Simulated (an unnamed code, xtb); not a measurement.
## Ranking isomers of C6H2N2S

6 gas-phase structures of C6H2N2S, from a drawn sample of its isomers (lower ones may exist). Each was relaxed with GFN2-xTB:

A. `N#Cc1cscc1C#N`, a singlet
B. `C#Cc1csc(C#N)n1`, a singlet
C. `N#Cc1ccc(C#N)s1`, a singlet
D. `C#Cc1nsc(C#C)n1`, a singlet
E. `C#Cc1ncc(C#N)s1`, a singlet
F. `N#Cc1csc(C#N)c1`, a singlet

Q: Make a reasoned guess at their ranking by r2SCAN-D4/def2-SVP single-point energy.

A: Calculated order at r2SCAN-D4/def2-SVP: C (0.0), F (0.4), A (4.3), E (135.9), B (148.6), D (294.8) kJ/mol. Less than 1 kcal/mol parts C and F; F and A, so the order within those pairs means little. CCSD(T)/def2-SVP + ΔMP2/def2-TZVPP after further relaxation puts A lowest instead.

Energies above the lowest of each column, in kJ/mol; the last columns are at B3LYP-D3(BJ)/def2-SVP geometries and were run for some of them only (a dash: not run or not comparable):

```tsv
structure	GFN2-xTB	HF/STO-3G	r2SCAN-D4/def2-SVP	B3LYP-D3(BJ)/def2-SVP	CCSD(T)/def2-SVP + ΔMP2/def2-TZVPP
C	0.0	3.8	0.0	0.7	5.2
F	1.0	0.0	0.4	0.0	0.4
A	3.4	1.5	4.3	2.8	0.0
E	54.8	195.5	135.9	–	–
B	67.7	201.4	148.6	–	–
D	118.7	395.4	294.8	–	–
```

CCSD(T)/def2-SVP + ΔMP2/def2-TZVPP puts A lowest of those it was run on, with F within 1 kcal/mol; GFN2-xTB picks C, r2SCAN-D4/def2-SVP picks C. CCSD(T)/def2-SVP + ΔMP2/def2-TZVPP orders those it was run on as A (0.0), F (0.4), C (5.2) kJ/mol. Less than 1 kcal/mol parts A and F, so the order within that pair means little. Frequencies (GFN2-xTB) were run for A, C, F alone. ΔMP2 is the change of the MP2 energy from the smaller to the larger basis.

Over these structures GFN2-xTB departs from r2SCAN-D4/def2-SVP by 56.3 kJ/mol on average once a common shift is removed. The r2SCAN-D4/def2-SVP energy: about 1.9 s on a shared host (unnamed code).

Hardware for the timed runs behind this: 4 threads of Arm Neoverse V1. The machines were shared, and the unnamed code was a development build.
